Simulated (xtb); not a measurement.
The xtb input:
```
$ xtb mol.xyz --gfn 2 --opt vtight --json

# file mol.xyz
5

C      0.00390502    -0.01672350     0.10562190
F     -0.04080411     1.10918633    -0.74709302
F      0.00922270    -1.12222002    -0.72422440
H     -0.87252581    -0.01356026     0.68871555
H      1.01324623     0.04542555     0.65765096
```

Question: What is the computed HOMO-LUMO gap (GFN2-xTB (xtb))?

Answer: 14.71 eV

Question: What dipole moment does GFN2-xTB give?

Answer: 2.49 D

Question: What total energy at the end of the optimisation does GFN2-xTB give?

Answer: -12.6173 Eh
